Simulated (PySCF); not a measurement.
A calculated (r2SCANh, PySCF 2.14, aug-cc-pwCVTZ-DK3 with one added diffuse shell each of s, d, f type, the spin-free X2C one-electron Hamiltonian (Gaussian nucleus)) atom or ion has these occupied shells.

```csv
shell,electrons,orbital energy (eV),"rms radius, mean of both spins (bohr)"
1s α,1,-98308.5,0.0169
1s β,1,-98308.4,0.0169
2s α,1,-17954.6,0.0683
2s β,1,-17954.6,0.0683
2p α,3,-15324.7,0.0635
2p β,3,-15324.7,0.0635
3s α,1,-4433.2,0.174
3s β,1,-4433.2,0.174
3p α,3,-3681.4,0.178
3p β,3,-3681.3,0.178
3d α,5,-2915.9,0.163
3d β,5,-2915.9,0.163
4s α,1,-1076.9,0.379
4s β,1,-1076.8,0.379
4p α,3,-827.69,0.405
4p β,3,-827.61,0.405
4d α,5,-540.28,0.428
4d β,5,-540.19,0.428
4f α,7,-232.94,0.443
4f β,7,-232.85,0.443
5s α,1,-217.96,0.817
5s β,1,-217.75,0.817
5p α,3,-144.51,0.922
5p β,3,-144.34,0.922
5d α,5,-59.403,1.15
5d β,5,-59.002,1.15
6s α,1,-33.717,1.95
6p α,3,-17.948,2.46
6p β,3,-16.917,2.46
```

**Question.** Name the element and its charge.

**Answer.** Rn⁺ (radon, charge +1), in [Xe] 4f14 5d10 6s1 6p6, 2S determinant (an excited configuration).
